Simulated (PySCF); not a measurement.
Isomers of C6H13ClSi2.

All values: PBE0/pcSseg-1 (PySCF) at GFN2-xTB geometries, gas phase, one conformer each.

(1) Rank by the highest IAO charge on any atom, lowest value first.
A. `[CH3:1][C@@H:2]([Cl:3])[SiH2:4][C@H:5]1[CH:6]=[CH:7][SiH2:8][CH2:9]1` with C1–C2–Si4–C5 157°, C2–Si4–C5–C6 -60°, Si4–C5–C6–C7 111°, C6–C7–Si8–C9 7°, C7–Si8–C9–C5 -14°, Si4–C5–C9–Si8 -104°
B. `[CH2:1]=[C:2]([Cl:3])[C@H:4]1[CH2:5][CH2:6][CH2:7][SiH2:8][SiH2:9]1` with C1–C2–C4–C5 131°, C2–C4–C5–C6 -165°, C4–C5–C6–C7 -81°, C5–C6–C7–Si8 66°, C6–C7–Si8–Si9 -45°
C. `[CH2:1]=[C:2]=[C:3]([SiH2:4][CH3:5])[Si@@H:6]([Cl:7])[CH2:8][CH3:9]` with C2–C3–Si4–C5 120°, C2–C3–Si6–Cl7 -103°, C3–Si6–C8–C9 62°
D. `[CH3:1][C@@:2]1([CH2:3][SiH3:4])[CH:5]=[C:6]([Cl:7])[CH2:8][SiH2:9]1` with C1–C2–C3–Si4 167°
E. `[CH3:1][C:2]1=[CH:3][SiH2:4][C@H:5]1[CH2:6][CH2:7][SiH2:8][Cl:9]` with Si4–C5–C6–C7 -73°, C5–C6–C7–Si8 177°, C6–C7–Si8–Cl9 54°

(2) Rank by the lowest IAO charge on any atom, lowest value first.
A. `[CH2:1]=[C:2]=[C:3]([SiH2:4][CH3:5])[Si@@H:6]([Cl:7])[CH2:8][CH3:9]` with C2–C3–Si4–C5 120°, C2–C3–Si6–Cl7 -103°, C3–Si6–C8–C9 62°
B. `[CH2:1]=[C:2]([Cl:3])[C@H:4]1[CH2:5][CH2:6][CH2:7][SiH2:8][SiH2:9]1` with C1–C2–C4–C5 131°, C2–C4–C5–C6 -165°, C4–C5–C6–C7 -81°, C5–C6–C7–Si8 66°, C6–C7–Si8–Si9 -45°
C. `[CH3:1][C:2]1=[CH:3][SiH2:4][C@H:5]1[CH2:6][CH2:7][SiH2:8][Cl:9]` with Si4–C5–C6–C7 -73°, C5–C6–C7–Si8 177°, C6–C7–Si8–Cl9 54°

(3) Rank by dipole moment, highest first.
A. `[CH2:1]=[C:2]=[C:3]([SiH2:4][CH3:5])[Si@@H:6]([Cl:7])[CH2:8][CH3:9]` with C2–C3–Si4–C5 120°, C2–C3–Si6–Cl7 -103°, C3–Si6–C8–C9 62°
B. `[CH2:1]=[C:2]([Cl:3])[C@H:4]1[CH2:5][CH2:6][CH2:7][SiH2:8][SiH2:9]1` with C1–C2–C4–C5 131°, C2–C4–C5–C6 -165°, C4–C5–C6–C7 -81°, C5–C6–C7–Si8 66°, C6–C7–Si8–Si9 -45°
C. `[CH3:1][C:2]1=[CH:3][SiH2:4][C@H:5]1[CH2:6][CH2:7][SiH2:8][Cl:9]` with Si4–C5–C6–C7 -73°, C5–C6–C7–Si8 177°, C6–C7–Si8–Cl9 54°
D. `[CH3:1][C@@:2]1([CH2:3][SiH3:4])[CH:5]=[C:6]([Cl:7])[CH2:8][SiH2:9]1` with C1–C2–C3–Si4 167°

Results:

(1) B (+0.439 e), D (+0.739 e), A (+0.754 e), E (+0.805 e), C (+0.943 e).

(2) A (-0.717 e), C (-0.540 e), B (-0.521 e).

(3) D (1.98 D), B (1.67 D), A (1.48 D), C (1.18 D).

All values together:

| SMILES | μ (D) | HOMO (eV) | LUMO (eV) | lowest IAO charge (e) | highest IAO charge (e) | lowest Hirshfeld charge (e) | highest Hirshfeld charge (e) |
| --- | --- | --- | --- | --- | --- | --- | --- |
| C=C=C([SiH2]C)[Si@@H](Cl)CC | 1.48 | -7.20 | -0.67 | -0.717 (C) | +0.943 (Si) | -0.214 (C) | +0.367 (Si) |
| C[C@@]1(C[SiH3])C=C(Cl)C[SiH2]1 | 1.98 | -7.10 | 0.08 | -0.550 (C) | +0.739 (Si) | -0.169 (C) | +0.349 (Si) |
| CC1=C[SiH2][C@H]1CC[SiH2]Cl | 1.18 | -7.29 | 0.06 | -0.540 (C) | +0.805 (Si) | -0.164 (C) | +0.350 (Si) |
| C[C@@H](Cl)[SiH2][C@H]1C=C[SiH2]C1 | 1.98 | -7.14 | -0.29 | -0.539 (C) | +0.754 (Si) | -0.162 (C) | +0.330 (Si) |
| C=C(Cl)[C@H]1CCC[SiH2][SiH2]1 | 1.67 | -7.03 | -0.32 | -0.521 (C) | +0.439 (Si) | -0.155 (C) | +0.241 (Si) |

Conformers: `[CH2:1]=[C:2]=[C:3]([SiH2:4][CH3:5])[Si@@H:6]([Cl:7])[CH2:8][CH3:9]` with C2–C3–Si4–C5 120°, C2–C3–Si6–Cl7 -103°, C3–Si6–C8–C9 62°; `[CH3:1][C@@:2]1([CH2:3][SiH3:4])[CH:5]=[C:6]([Cl:7])[CH2:8][SiH2:9]1` with C1–C2–C3–Si4 167°; `[CH3:1][C:2]1=[CH:3][SiH2:4][C@H:5]1[CH2:6][CH2:7][SiH2:8][Cl:9]` with Si4–C5–C6–C7 -73°, C5–C6–C7–Si8 177°, C6–C7–Si8–Cl9 54°; `[CH3:1][C@@H:2]([Cl:3])[SiH2:4][C@H:5]1[CH:6]=[CH:7][SiH2:8][CH2:9]1` with C1–C2–Si4–C5 157°, C2–Si4–C5–C6 -60°, Si4–C5–C6–C7 111°, C6–C7–Si8–C9 7°, C7–Si8–C9–C5 -14°, Si4–C5–C9–Si8 -104°; `[CH2:1]=[C:2]([Cl:3])[C@H:4]1[CH2:5][CH2:6][CH2:7][SiH2:8][SiH2:9]1` with C1–C2–C4–C5 131°, C2–C4–C5–C6 -165°, C4–C5–C6–C7 -81°, C5–C6–C7–Si8 66°, C6–C7–Si8–Si9 -45°.

Run times: 5 timed runs behind this (PBE0/pcSseg-1 NMR shielding; inputs of 22 atoms) took 46 to 88 s of wall time each (median 67 s), on one thread of various Arm Neoverse and Intel Xeon processors. The hosts were shared with other jobs, which can slow a run.
